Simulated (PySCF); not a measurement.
Geometry (Å), atoms numbered from 1 in this order:
```xyz
16

C     3.293    0.381    0.392
N     2.498    1.529    0.712
C     1.258    1.407    0.928
Ge    0.129   -0.223    0.893
N    -1.578    0.348    1.284
Si   -2.584    1.361    0.301
H     4.097    0.278    1.139
H     2.737   -0.578    0.345
H     3.792    0.542   -0.578
H     0.699    2.327    1.178
H     0.171   -0.913   -0.488
H     0.510   -1.236    1.991
H    -1.999   -0.104    2.090
H    -3.276    2.404    1.120
H    -1.680    2.019   -0.693
H    -3.647    0.622   -0.457
```

Geometry: PBE0-D3(BJ)/def2-SVP; GIAO shifts from PySCF 2.14.0 with density-fitted response routines, gas phase, non-relativistic, averaged over equivalent atoms.

At PBE0/pcSseg-1 (183 basis functions, 75 s wall time on 1 thread of an Intel Xeon, shared host):
| atoms | δ (ppm) |
| --- | --- |
| C3 | 180.4 |
| C1 | 52.2 |
| N2 | 464.2 |
| N5 | -15.5 |
| Ge4 | -136.4 |
| Si6 | -50.9 |
| H10 | 8.32 |
| H11/H12 | 5.23 |
| H14/H15/H16 | 4.79 |
| H7/H8/H9 | 3.55 |
| H13 | -0.90 |

Referencing at the same level of theory: TMS for $^{13}$C (σref 184.41), $^{29}$Si (σref 351.99), $^{1}$H (σref 31.27); $^{15}$N (σref 265.67) vs NH3; GeMe4 for $^{73}$Ge (σref 1330.28).

Problem. What do these become at PBE/pcSseg-1?

Solution. 
```json
{"atoms": "C3", "δ at PBE/pcSseg-1": "179.1", "change": "-1.3"}
{"atoms": "C1", "δ at PBE/pcSseg-1": "53.3", "change": "+1.1"}
{"atoms": "N2", "δ at PBE/pcSseg-1": "455.9", "change": "-8.3"}
{"atoms": "N5", "δ at PBE/pcSseg-1": "-9.2", "change": "+6.3"}
{"atoms": "Ge4", "δ at PBE/pcSseg-1": "-144.6", "change": "-8.2"}
{"atoms": "Si6", "δ at PBE/pcSseg-1": "-53.7", "change": "-2.8"}
{"atoms": "H10", "δ at PBE/pcSseg-1": "8.30", "change": "-0.02"}
{"atoms": "H11/H12", "δ at PBE/pcSseg-1": "5.53", "change": "+0.30"}
{"atoms": "H14/H15/H16", "δ at PBE/pcSseg-1": "4.98", "change": "+0.19"}
{"atoms": "H7/H8/H9", "δ at PBE/pcSseg-1": "3.64", "change": "+0.09"}
{"atoms": "H13", "δ at PBE/pcSseg-1": "-0.94", "change": "-0.04"}
```

References, each an isolated molecule treated in the same way: TMS for $^{13}$C (σ = 180.03 ppm) and $^{29}$Si (σ = 334.61 ppm) and $^{1}$H (σ = 31.20 ppm); $^{15}$N (σ = 265.06 ppm) vs NH3; $^{73}$Ge (σ = 1260.97 ppm) vs GeMe4.

The largest change is at N2 (imine nitrogen). Cost: 183 basis functions, 110 s wall time (94 s CPU) on 1 thread of an Intel Xeon, shared host.

Relativistic effects, spin–orbit coupling among them, are left out; they matter for Ge and for the light atoms bonded to it. Experimental scales use liquid or dissolved standards, which lie at an offset from isolated NH3 (liquid NH3: subtract about 20 ppm). Unscaled 15N shifts of sp2 nitrogen come out 20 to 40 ppm too high even then.
